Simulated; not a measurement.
Basis-set series for C2H5BCl2 (`BCC(Cl)Cl`). The species carries charge 0 and has multiplicity 1. The geometry is a stationary point of PBE0-D4/def2-TZVP. It is one conformer, not always the lowest.

```
functional       basis  functions  energy (Eh)  HOMO (eV)  LUMO (eV)
   PBE0-D4    def2-SVP        103  -1023.64891      -8.42      -1.66
   PBE0-D4  def2-TZVPP        247  -1024.08206      -8.59      -1.77
   ωB97M-V    def2-SVP        103  -1023.97319     -10.65       0.43
   ωB97M-V  def2-TZVPP        247  -1024.40997     -10.87       0.19
```

(1) Give the rows for def2-QZVPP. (Best estimate.)

Results:

(1) Computed: 
| functional | basis | functions | energy (Eh) | HOMO (eV) | LUMO (eV) |
| --- | --- | --- | --- | --- | --- |
| PBE0-D4 | def2-QZVPP | 461 | -1024.11521 | -8.63 | -1.80 |
| ωB97M-V | def2-QZVPP | 461 | -1024.44168 | -10.92 | 0.11 |

Positive LUMOs are unbound and depend on the basis.

Wall-clock times of runs on this molecule (10 atoms): PBE0-D4/def2-SVP single point, 1.1 s; PBE0-D4/def2-TZVP vibrational analysis, 2.4 min. They ran on 4 threads of Arm Neoverse V1. The hosts were shared, and the program was a development build.
